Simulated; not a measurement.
The numbers below are computed, except where a source is named.
Ionisation ladder of argon, from Ar I to Ar XVIII. Each ion is in the ground configuration listed by NIST, and IE = E(next ion) - E(this ion), with E = 0 for the bare nucleus. Level of theory: scalar-relativistic Kohn-Sham, PBE, spin-unpolarised, spherical densities, point nucleus (a radial shooting solver on a logarithmic mesh with Libxc functionals).

[
 {"species": "Ar I", "configuration": "[Ar]", "E (hartree)": "-529.22987", "IE, Delta-SCF (eV)": "16.057", "-e(HOMO) (eV)": "10.270", "HOMO": "3p", "<r> HOMO (bohr)": "1.66", "IE, NIST (eV)": "15.760", "kind": "exp.", "error (eV)": "+0.298"},
 {"species": "Ar II", "configuration": "[Ne] 3s2 3p5", "E (hartree)": "-528.63978", "IE, Delta-SCF (eV)": "28.659", "-e(HOMO) (eV)": "22.119", "HOMO": "3p", "<r> HOMO (bohr)": "1.55", "IE, NIST (eV)": "27.630", "kind": "exp.", "error (eV)": "+1.030"},
 {"species": "Ar III", "configuration": "[Ne] 3s2 3p4", "E (hartree)": "-527.58657", "IE, Delta-SCF (eV)": "42.584", "-e(HOMO) (eV)": "35.423", "HOMO": "3p", "<r> HOMO (bohr)": "1.47", "IE, NIST (eV)": "40.74", "kind": "semi-emp.", "error (eV)": "+1.849"},
 {"species": "Ar IV", "configuration": "[Ne] 3s2 3p3", "E (hartree)": "-526.02164", "IE, Delta-SCF (eV)": "57.635", "-e(HOMO) (eV)": "49.939", "HOMO": "3p", "<r> HOMO (bohr)": "1.40", "IE, NIST (eV)": "59.6", "kind": "semi-emp.", "error (eV)": "-1.945"},
 {"species": "Ar V", "configuration": "[Ne] 3s2 3p2", "E (hartree)": "-523.90360", "IE, Delta-SCF (eV)": "73.660", "-e(HOMO) (eV)": "65.502", "HOMO": "3p", "<r> HOMO (bohr)": "1.34", "IE, NIST (eV)": "74.8", "kind": "semi-emp.", "error (eV)": "-1.180"},
 {"species": "Ar VI", "configuration": "[Ne] 3s2 3p1", "E (hartree)": "-521.19663", "IE, Delta-SCF (eV)": "90.506", "-e(HOMO) (eV)": "81.967", "HOMO": "3p", "<r> HOMO (bohr)": "1.28", "IE, NIST (eV)": "91.29", "kind": "exp.", "error (eV)": "-0.784"},
 {"species": "Ar VII", "configuration": "[Ne] 3s2", "E (hartree)": "-517.87060", "IE, Delta-SCF (eV)": "125.16", "-e(HOMO) (eV)": "116.06", "HOMO": "3s", "<r> HOMO (bohr)": "1.19", "IE, NIST (eV)": "124.4", "kind": "semi-emp.", "error (eV)": "+0.8"},
 {"species": "Ar VIII", "configuration": "[Ne] 3s1", "E (hartree)": "-513.27094", "IE, Delta-SCF (eV)": "143.60", "-e(HOMO) (eV)": "134.32", "HOMO": "3s", "<r> HOMO (bohr)": "1.15", "IE, NIST (eV)": "143.46", "kind": "semi-emp.", "error (eV)": "+0.1"},
 {"species": "Ar IX", "configuration": "[Ne]", "E (hartree)": "-507.99391", "IE, Delta-SCF (eV)": "424.61", "-e(HOMO) (eV)": "395.36", "HOMO": "2p", "<r> HOMO (bohr)": "0.370", "IE, NIST (eV)": "422.6", "kind": "semi-emp.", "error (eV)": "+2.0"},
 {"species": "Ar X", "configuration": "[He] 2s2 2p5", "E (hartree)": "-492.38967", "IE, Delta-SCF (eV)": "485.05", "-e(HOMO) (eV)": "454.42", "HOMO": "2p", "<r> HOMO (bohr)": "0.358", "IE, NIST (eV)": "479.8", "kind": "semi-emp.", "error (eV)": "+5.3"},
 {"species": "Ar XI", "configuration": "[He] 2s2 2p4", "E (hartree)": "-474.56455", "IE, Delta-SCF (eV)": "548.16", "-e(HOMO) (eV)": "516.21", "HOMO": "2p", "<r> HOMO (bohr)": "0.348", "IE, NIST (eV)": "540", "kind": "semi-emp.", "error (eV)": "+7.8"},
 {"species": "Ar XII", "configuration": "[He] 2s2 2p3", "E (hartree)": "-454.42018", "IE, Delta-SCF (eV)": "613.79", "-e(HOMO) (eV)": "580.61", "HOMO": "2p", "<r> HOMO (bohr)": "0.338", "IE, NIST (eV)": "619.0", "kind": "semi-emp.", "error (eV)": "-5.2"},
 {"species": "Ar XIII", "configuration": "[He] 2s2 2p2", "E (hartree)": "-431.86376", "IE, Delta-SCF (eV)": "681.75", "-e(HOMO) (eV)": "647.45", "HOMO": "2p", "<r> HOMO (bohr)": "0.329", "IE, NIST (eV)": "685.5", "kind": "semi-emp.", "error (eV)": "-3.8"},
 {"species": "Ar XIV", "configuration": "[He] 2s2 2p1", "E (hartree)": "-406.81006", "IE, Delta-SCF (eV)": "751.73", "-e(HOMO) (eV)": "716.47", "HOMO": "2p", "<r> HOMO (bohr)": "0.320", "IE, NIST (eV)": "755.1", "kind": "semi-emp.", "error (eV)": "-3.4"},
 {"species": "Ar XV", "configuration": "[He] 2s2", "E (hartree)": "-379.18463", "IE, Delta-SCF (eV)": "856.98", "-e(HOMO) (eV)": "826.80", "HOMO": "2s", "<r> HOMO (bohr)": "0.362", "IE, NIST (eV)": "855.5", "kind": "semi-emp.", "error (eV)": "+1.5"},
 {"species": "Ar XVI", "configuration": "[He] 2s1", "E (hartree)": "-347.69134", "IE, Delta-SCF (eV)": "915.93", "-e(HOMO) (eV)": "886.97", "HOMO": "2s", "<r> HOMO (bohr)": "0.357", "IE, NIST (eV)": "918.38", "kind": "theory", "error (eV)": "-2.4"},
 {"species": "Ar XVII", "configuration": "[He]", "E (hartree)": "-314.03139", "IE, Delta-SCF (eV)": "4146.0", "-e(HOMO) (eV)": "4011.9", "HOMO": "1s", "<r> HOMO (bohr)": "0.0848", "IE, NIST (eV)": "4120.7", "kind": "theory", "error (eV)": "+25.3"},
 {"species": "Ar XVIII", "configuration": "1s1", "E (hartree)": "-161.66826", "IE, Delta-SCF (eV)": "4399.2", "-e(HOMO) (eV)": "4278.9", "HOMO": "1s", "<r> HOMO (bohr)": "0.0833", "IE, NIST (eV)": "4426.2", "kind": "theory", "error (eV)": "-27.0"}
]

Reference values: NIST Atomic Spectra Database (exp. = measured, semi-emp. = semi-empirical, theory = theoretical value adopted there). Errors are taken from the NIST values before rounding. The ionisation energy per charge of the ion left behind rises most, in proportion, at Ar XVII ([He]), from 57.246 to 243.88 eV. Against the entries that are not theoretical the mean signed error is +0.4 % and the largest +4.5 %. Spin polarisation and multiplet splitting are left out, so open shells lie too high by an amount that depends on their filling.

Beside tabulated values, note that spin-unpolarised runs miss the spin-polarisation part of the exchange energy of open shells.

Cost: 18 timed runs behind this took 0.01 to 3.2 s of wall time each (median 0.04 s), on one thread (processor not recorded).
